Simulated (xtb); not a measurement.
FNa (SMILES [F][Na]), singlet, geometry from GFN2-xTB (such geometries of metal compounds can be far from the true shape); GFN2-xTB with ALPB(water) (xtb).

Starting point, a job that works:

Here is a job for xtb.
```
$ xtb mol.xyz --gfn 2 --chrg 0 --uhf 0 --alpb water --json

# file mol.xyz
2

Na    -0.00000000    -0.00000000    -0.78691227
F      0.00000000     0.00000000     0.96178167
```

It converges to -5.04512 Eh.

Edit:
```diff
-$ xtb mol.xyz --gfn 2 --chrg 0 --uhf 0 --alpb water --json
+$ xtb mol.xyz --gfn 2 --chrg 0 --uhf 0 --alpb water --charge=0 --json
```

Problem. What happens when this is run?

Solution. An option is misspelt. The program ignores the option; the run is otherwise unchanged.

Edit:
```diff
-$ xtb mol.xyz --gfn 2 --chrg 0 --uhf 0 --alpb water --json
+$ xtb mol.xyz --gfn 2 --chrg 0 --uhf 1 --alpb water --json
```

Problem. Predict the outcome of the edited job.

Solution. --uhf was given the multiplicity, not the number of unpaired electrons. The program accepts it and gives the same energy as the correct input, -5.04512 Eh, so here the slip does no harm.

Edit:
```diff
-F      0.00000000     0.00000000     0.96178167
+Ff     0.00000000    0.00000000    0.96178167
```

Problem. What happens when this is run?

Solution. The element symbol of atom 2 was typed as Ff. The program stops before any SCF cycle: `-1- Error: Cannot map symbol to atomic number`.

Edit:
```diff
 # file mol.xyz
-2
+3
```

Problem. What happens when this is run?

Solution. The first line of the XYZ file counts one atom too many. The program stops before any SCF cycle: `-1- Error: Atom number missmatch in xyz file`.
